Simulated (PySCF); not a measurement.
PySCF job for HO₃V, SMILES [O]=[V](=[O])[OH], multiplicity 1, PBE/def2-TZVPD. Geometry: PBE0-D3(BJ)/def2-SVP. The geometry has at least one imaginary mode, so it is a saddle point at that level. The spin state was assumed, not searched. The values are those of a single conformer.

```python
import numpy as np
from pyscf import gto, scf, dft, lo
from pyscf.data import radii
from pyscf.prop.polarizability import rks as pol

mol = gto.M(
    atom='''
    V    -0.07340205    0.20300266    0.00000000
    O    -0.87300758   -0.21211692    1.28089242
    O    -0.87300760   -0.21211692   -1.28089241
    O     1.65760273   -0.07362046   -0.00000001
    H     2.39554659   -0.68622684   -0.00000001
    ''',
    basis='def2-TZVPD',
    charge=0,
    spin=0,
    symmetry=True,
    max_memory=1600,
    verbose=4,
)
mf = dft.RKS(mol, xc='pbe').density_fit(auxbasis='def2-universal-jkfit')
mf.grids.level = 3
mf.conv_tol = 1e-10
mf.max_cycle = 100
mf.kernel()
mf.analyze()

# [left out here: the lines that compute and print the populations, bond orders and multipoles]
```

Log of the run:

```
PySCF version 2.14.0

[INPUT] verbose = 4
[INPUT] num. atoms = 5
[INPUT] num. electrons = 48
[INPUT] charge = 0
[INPUT] spin (= nelec alpha-beta = 2S) = 0
[INPUT] symmetry True subgroup None
[INPUT] Mole.unit = angstrom
[INPUT] Symbol           X                Y                Z      unit          X                Y                Z       unit  Magmom
[INPUT]  1 V     -0.073402050000   0.203002660000   0.000000000000 AA   -0.138709771482   0.383619429958   0.000000000000 Bohr   0.0
[INPUT]  2 O     -0.873007580000  -0.212116920000   1.280892420000 AA   -1.649745230869  -0.400842885186   2.420535868831 Bohr   0.0
[INPUT]  3 O     -0.873007600000  -0.212116920000  -1.280892410000 AA   -1.649745268664  -0.400842885186  -2.420535849934 Bohr   0.0
[INPUT]  4 O      1.657602730000  -0.073620460000  -0.000000010000 AA    3.132415183031  -0.139122506564  -0.000000018897 Bohr   0.0
[INPUT]  5 H      2.395546590000  -0.686226840000  -0.000000010000 AA    4.526926973736  -1.296780786926  -0.000000018897 Bohr   0.0

nuclear repulsion = 228.412843796477
point group symmetry = Cs
symmetry origin: [-6.29908707e-09 -2.36215765e-09 -3.93692969e-10]
symmetry axis x: [ 1.00000000e+00  1.72981803e-09 -1.55664247e-09]
symmetry axis y: [ 1.72981803e-09 -1.00000000e+00 -1.75223623e-10]
symmetry axis z: [ 1.55664247e-09 -1.75223778e-10  1.00000000e+00]
num. orbitals of irrep A' = 106
num. orbitals of irrep A" = 71
number of shells = 63
number of NR pGTOs = 271
number of NR cGTOs = 177
basis = def2-TZVPD
ecp = {}


[settings echo left out]
init E= -1170.11165276017
HOMO (A") = -0.457764387706536  LUMO (A') = -0.284035670667766  gap/eV = 4.72740
cycle= 1 E= -1169.62698044393  delta_E= 0.485  |g|= 1.61  |ddm|= 5.29
HOMO (A') = -0.113248125029976  LUMO (A') = -0.0540002081053029  gap/eV = 1.61222
cycle= 2 E= -1154.63461467123  delta_E=   15  |g|= 9.51  |ddm|= 3.91
HOMO (A") = -0.133054210371494  LUMO (A') = -0.0904103462423222  gap/eV = 1.16040
cycle= 3 E= -1169.61595397649  delta_E=  -15  |g|= 1.53  |ddm|= 3.42
HOMO (A") = -0.247800692283903  LUMO (A') = -0.188578238955365  gap/eV = 1.61153
cycle= 4 E= -1169.77715474903  delta_E= -0.161  |g|= 1.34  |ddm|=  1.1
HOMO (A") = -0.268223416074441  LUMO (A') = -0.18622635897021  gap/eV = 2.23125
cycle= 5 E= -1170.04813770186  delta_E= -0.271  |g|= 0.216  |ddm|= 0.471
HOMO (A") = -0.247729085353658  LUMO (A') = -0.166640807536636  gap/eV = 2.20652
cycle= 6 E= -1170.04976961914  delta_E= -0.00163  |g|= 0.167  |ddm|= 0.113
HOMO (A") = -0.257516389445371  LUMO (A') = -0.170914665989403  gap/eV = 2.35655
cycle= 7 E= -1170.05510729108  delta_E= -0.00534  |g|= 0.0138  |ddm|= 0.0922
HOMO (A") = -0.256901516247648  LUMO (A') = -0.170247512566585  gap/eV = 2.35798
cycle= 8 E= -1170.05514756098  delta_E= -4.03e-05  |g|= 0.00544  |ddm|= 0.00955
HOMO (A") = -0.256921174651378  LUMO (A') = -0.170408580550124  gap/eV = 2.35413
cycle= 9 E= -1170.05515206072  delta_E= -4.5e-06  |g|= 0.000625  |ddm|= 0.00235
HOMO (A") = -0.256968600679301  LUMO (A') = -0.170451527754407  gap/eV = 2.35425
cycle= 10 E= -1170.05515214332  delta_E= -8.26e-08  |g|= 0.000164  |ddm|= 0.000424
HOMO (A") = -0.256974911144614  LUMO (A') = -0.170451781668111  gap/eV = 2.35441
cycle= 11 E= -1170.05515214738  delta_E= -4.06e-09  |g|= 1.81e-05  |ddm|= 7.18e-05
HOMO (A") = -0.256974963010155  LUMO (A') = -0.170451608084889  gap/eV = 2.35442
cycle= 12 E= -1170.05515214742  delta_E= -3.73e-11  |g|= 6.27e-06  |ddm|= 1.17e-05
HOMO (A") = -0.25697398734442  LUMO (A') = -0.170449916723587  gap/eV = 2.35444
Extra cycle  E= -1170.05515214731  delta_E= 1.1e-10  |g|= 2.65e-05  |ddm|= 1.23e-05
converged SCF energy = -1170.05515214731
**** SCF Summaries ****
Total Energy =                       -1170.055152147309400
Nuclear Repulsion Energy =             228.412843796477205
One-electron Energy =                -2062.110360259516710
Two-electron Energy =                  663.642364315730106
Two-electron Coulomb Energy =          734.615453163608322
DFT Exchange-Correlation Energy =      -70.973088847878188
HOMO-LUMO gap [eV] =                     2.354439885685214
Wave-function symmetry = A'
occupancy for each irrep:     A'   A"
                              16    8
**** MO energy ****
MO #1 (A' #1), energy= -195.725759006785 occ= 2
MO #2 (A' #2), energy= -21.8874743456506 occ= 2
MO #3 (A' #3), energy= -18.7742970742264 occ= 2
MO #4 (A" #1), energy= -18.7629040254883 occ= 2
MO #5 (A' #4), energy= -18.7629019438699 occ= 2
MO #6 (A' #5), energy= -18.4657294676977 occ= 2
MO #7 (A' #6), energy= -18.4654006714408 occ= 2
MO #8 (A" #2), energy= -18.4610728198445 occ= 2
MO #9 (A' #7), energy= -2.54416642792145 occ= 2
MO #10 (A" #3), energy= -1.62965390686788 occ= 2
MO #11 (A' #8), energy= -1.62855109669653 occ= 2
MO #12 (A' #9), energy= -1.61838294940212 occ= 2
MO #13 (A' #10), energy= -0.908113656633603 occ= 2
MO #14 (A' #11), energy= -0.826696215770973 occ= 2
MO #15 (A" #4), energy= -0.814492484664342 occ= 2
[...]
MO #167 (A" #68), energy= 6.41076319399848 occ= 0
MO #168 (A' #100), energy= 6.4256018007999 occ= 0
MO #169 (A" #69), energy= 6.47119758416182 occ= 0
MO #170 (A' #101), energy= 6.55676526169484 occ= 0
MO #171 (A' #102), energy= 6.6501863863656 occ= 0
MO #172 (A' #103), energy= 6.9886376195026 occ= 0
MO #173 (A' #104), energy= 7.06199094597916 occ= 0
MO #174 (A" #70), energy= 7.12617926577321 occ= 0
MO #175 (A' #105), energy= 43.2362078560133 occ= 0
MO #176 (A" #71), energy= 43.2857642315712 occ= 0
MO #177 (A' #106), energy= 43.4495617379954 occ= 0
 ** Mulliken pop on meta-lowdin orthogonal AOs  **
 ** Mulliken pop  **
pop of  0 V 1s            1.99999
pop of  0 V 2s            1.99980
pop of  0 V 3s            1.99955
pop of  0 V 4s            0.20218
pop of  0 V 5s            0.00061
pop of  0 V 6s            0.00055
pop of  0 V 2px           1.99995
pop of  0 V 2py           1.99996
pop of  0 V 2pz           1.99995
pop of  0 V 3px           1.99857
pop of  0 V 3py           1.99950
pop of  0 V 3pz           1.99833
pop of  0 V 4px           0.00404
pop of  0 V 4py           0.00541
pop of  0 V 4pz           0.00404
pop of  0 V 5px           0.00192
pop of  0 V 5py           0.00162
pop of  0 V 5pz           0.00129
pop of  0 V 6px           0.00033
pop of  0 V 6py           0.00027
pop of  0 V 6pz           0.00026
pop of  0 V 3dxy          0.64200
pop of  0 V 3dyz          0.74868
pop of  0 V 3dz^2         0.75568
pop of  0 V 3dxz          0.82180
pop of  0 V 3dx2-y2       0.51191
pop of  0 V 4dxy          0.00173
pop of  0 V 4dyz          0.00226
pop of  0 V 4dz^2         0.00395
pop of  0 V 4dxz          0.00529
pop of  0 V 4dx2-y2       0.00215
pop of  0 V 5dxy          0.00032
pop of  0 V 5dyz          0.00028
pop of  0 V 5dz^2         0.00060
pop of  0 V 5dxz          0.00037
pop of  0 V 5dx2-y2       0.00034
pop of  0 V 6dxy          0.00013
pop of  0 V 6dyz          0.00017
pop of  0 V 6dz^2         0.00027
pop of  0 V 6dxz          0.00024
pop of  0 V 6dx2-y2       0.00033
pop of  0 V 4f-3          0.00032
pop of  0 V 4f-2          0.00108
pop of  0 V 4f-1          0.00061
pop of  0 V 4f+0          0.00131
pop of  0 V 4f+1          0.00102
pop of  0 V 4f+2          0.00109
pop of  0 V 4f+3          0.00022
pop of  1 O 1s            1.99993
pop of  1 O 2s            1.86289
pop of  1 O 3s            0.00461
pop of  1 O 4s            0.00010
pop of  1 O 5s            0.00053
pop of  1 O 6s            0.00024
pop of  1 O 2px           1.61105
pop of  1 O 2py           1.47585
pop of  1 O 2pz           1.47635
pop of  1 O 3px           0.00361
pop of  1 O 3py           0.00264
pop of  1 O 3pz           0.00138
pop of  1 O 4px           0.00055
pop of  1 O 4py           0.00022
pop of  1 O 4pz           0.00085
pop of  1 O 5px           0.00027
pop of  1 O 5py           0.00011
pop of  1 O 5pz           0.00021
pop of  1 O 3dxy          0.00106
pop of  1 O 3dyz          0.00196
pop of  1 O 3dz^2         0.00229
pop of  1 O 3dxz          0.00183
pop of  1 O 3dx2-y2       0.00109
pop of  1 O 4dxy          0.00038
pop of  1 O 4dyz          0.00047
pop of  1 O 4dz^2         0.00042
pop of  1 O 4dxz          0.00038
pop of  1 O 4dx2-y2       0.00046
pop of  1 O 5dxy          0.00029
pop of  1 O 5dyz          0.00035
pop of  1 O 5dz^2         0.00035
pop of  1 O 5dxz          0.00045
pop of  1 O 5dx2-y2       0.00043
pop of  1 O 4f-3          0.00000
pop of  1 O 4f-2          0.00004
pop of  1 O 4f-1          0.00003
pop of  1 O 4f+0          0.00005
pop of  1 O 4f+1          0.00006
pop of  1 O 4f+2          0.00004
pop of  1 O 4f+3          0.00000
pop of  2 O 1s            1.99993
pop of  2 O 2s            1.86289
pop of  2 O 3s            0.00461
pop of  2 O 4s            0.00010
pop of  2 O 5s            0.00053
pop of  2 O 6s            0.00024
pop of  2 O 2px           1.61105
pop of  2 O 2py           1.47585
pop of  2 O 2pz           1.47635
pop of  2 O 3px           0.00361
pop of  2 O 3py           0.00264
pop of  2 O 3pz           0.00138
pop of  2 O 4px           0.00055
pop of  2 O 4py           0.00022
pop of  2 O 4pz           0.00085
pop of  2 O 5px           0.00027
pop of  2 O 5py           0.00011
pop of  2 O 5pz           0.00021
pop of  2 O 3dxy          0.00106
pop of  2 O 3dyz          0.00196
pop of  2 O 3dz^2         0.00229
pop of  2 O 3dxz          0.00183
pop of  2 O 3dx2-y2       0.00109
pop of  2 O 4dxy          0.00038
pop of  2 O 4dyz          0.00047
pop of  2 O 4dz^2         0.00042
pop of  2 O 4dxz          0.00038
pop of  2 O 4dx2-y2       0.00046
pop of  2 O 5dxy          0.00029
pop of  2 O 5dyz          0.00035
pop of  2 O 5dz^2         0.00035
pop of  2 O 5dxz          0.00045
pop of  2 O 5dx2-y2       0.00043
pop of  2 O 4f-3          0.00000
pop of  2 O 4f-2          0.00004
pop of  2 O 4f-1          0.00003
pop of  2 O 4f+0          0.00005
pop of  2 O 4f+1          0.00006
pop of  2 O 4f+2          0.00004
pop of  2 O 4f+3          0.00000
pop of  3 O 1s            1.99993
pop of  3 O 2s            1.67605
pop of  3 O 3s            0.00493
pop of  3 O 4s            0.00057
pop of  3 O 5s            0.00027
pop of  3 O 6s            0.00012
pop of  3 O 2px           1.50788
pop of  3 O 2py           1.64853
pop of  3 O 2pz           1.86860
pop of  3 O 3px           0.00327
pop of  3 O 3py           0.00502
pop of  3 O 3pz           0.00659
pop of  3 O 4px           0.00118
pop of  3 O 4py           0.00032
pop of  3 O 4pz           0.00042
pop of  3 O 5px           0.00055
pop of  3 O 5py           0.00033
pop of  3 O 5pz           0.00063
pop of  3 O 3dxy          0.00265
pop of  3 O 3dyz          0.00036
pop of  3 O 3dz^2         0.00116
pop of  3 O 3dxz          0.00014
pop of  3 O 3dx2-y2       0.00054
pop of  3 O 4dxy          0.00051
pop of  3 O 4dyz          0.00018
pop of  3 O 4dz^2         0.00022
pop of  3 O 4dxz          0.00035
pop of  3 O 4dx2-y2       0.00013
pop of  3 O 5dxy          0.00079
pop of  3 O 5dyz          0.00022
pop of  3 O 5dz^2         0.00038
pop of  3 O 5dxz          0.00069
pop of  3 O 5dx2-y2       0.00017
pop of  3 O 4f-3          0.00042
pop of  3 O 4f-2          0.00009
pop of  3 O 4f-1          0.00014
pop of  3 O 4f+0          0.00011
pop of  3 O 4f+1          0.00022
pop of  3 O 4f+2          0.00003
pop of  3 O 4f+3          0.00024
pop of  4 H 1s            0.61137
pop of  4 H 2s            0.00844
pop of  4 H 3s            0.00666
pop of  4 H 2px           0.00134
pop of  4 H 2py           0.00214
pop of  4 H 2pz           0.00347
pop of  4 H 3px           0.00063
pop of  4 H 3py           0.00051
pop of  4 H 3pz           0.00060
 [note: PySCF takes these on meta-Lowdin orbitals]
 ** Mulliken atomic charges  **
charge of    0V =      1.27776
charge of    1O =     -0.45381
charge of    2O =     -0.45381
charge of    3O =     -0.73497
charge of    4H =      0.36484
Dipole moment(X, Y, Z, Debye):  2.53674,  1.85204, -0.00000
Mulliken charges [ 1.7188 -0.6144 -0.6144 -0.7476  0.2576] spin [0. 0. 0. 0. 0.]
lowdin charges [ 0.8863 -0.3214 -0.3214 -0.2766  0.0331] spin [0. 0. 0. 0. 0.]
meta_lowdin charges [ 1.2778 -0.4538 -0.4538 -0.735   0.3648] spin [0. 0. 0. 0. 0.]
IAO charges [ 1.3389 -0.478  -0.478  -0.7709  0.388 ] spin [0. 0. 0. 0. 0.]
bond order V1-O2: Mayer 1.830, Wiberg (Lowdin) 2.838
bond order V1-O3: Mayer 1.830, Wiberg (Lowdin) 2.838
bond order O2-O3: Mayer 0.184, Wiberg (Lowdin) 0.387
bond order V1-O4: Mayer 0.661, Wiberg (Lowdin) 1.509
bond order O2-O4: Mayer 0.149, Wiberg (Lowdin) 0.235
bond order O3-O4: Mayer 0.149, Wiberg (Lowdin) 0.235
bond order V1-H5: Mayer 0.022, Wiberg (Lowdin) 0.111
bond order O4-H5: Mayer 0.942, Wiberg (Lowdin) 1.303
dipole / D [ 2.5367  1.852  -0.    ] traceless quadrupole (Buckingham) / D A [[ 1.1839 -5.999  -0.    ]
 [-5.999   7.5755  0.    ]
 [-0.      0.     -8.7594]]
ESP charges [ 1.6279 -0.5972 -0.5972 -0.8923  0.4588]
Isotropic polarizability 42.1764011926
Polarizability anisotropy 21.7464350362
```

The run converged.
